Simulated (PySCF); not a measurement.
Ligand exchange on a metal centre used in film growth or etching (Zn Cl-N(CH3)2). Isolated molecules, 0 K electronic values unless said otherwise. One relaxed conformer stands for each flexible species; it need not be the lowest.

The charge on the central atom (Mulliken) from two functionals at the same geometries (TPSS-D3(BJ)/def2-SVP), both in PySCF: PBE-D3(BJ)/def2-TZVP and B3LYP-D3(BJ)/def2-TZVP. B3LYP has the VWN-RPA correlation part, as in Gaussian. 

```tsv
species	PBE-D3(BJ)/def2-TZVP (e)
0 of 2 Cl replaced by N(CH3)2	0.54
1 of 2 Cl replaced by N(CH3)2 ([Zn(Cl)(N(CH3)2)])	0.29
2 of 2 Cl replaced by N(CH3)2 ([Zn(N(CH3)2)2])	0.05
```

Problem. What does B3LYP-D3(BJ)/def2-TZVP give for each?

Solution. 
- 0 of 2 Cl replaced by N(CH3)2: 0.60
- 1 of 2 Cl replaced by N(CH3)2 ([Zn(Cl)(N(CH3)2)]): 0.39
- 2 of 2 Cl replaced by N(CH3)2 ([Zn(N(CH3)2)2]): 0.18
Over these rows, drawn at random from the members with no instability flagged (it was tested for open shells, ions and some series alone), PBE minus B3LYP-D3(BJ): mean -0.10 e, from -0.13 e to -0.06 e.
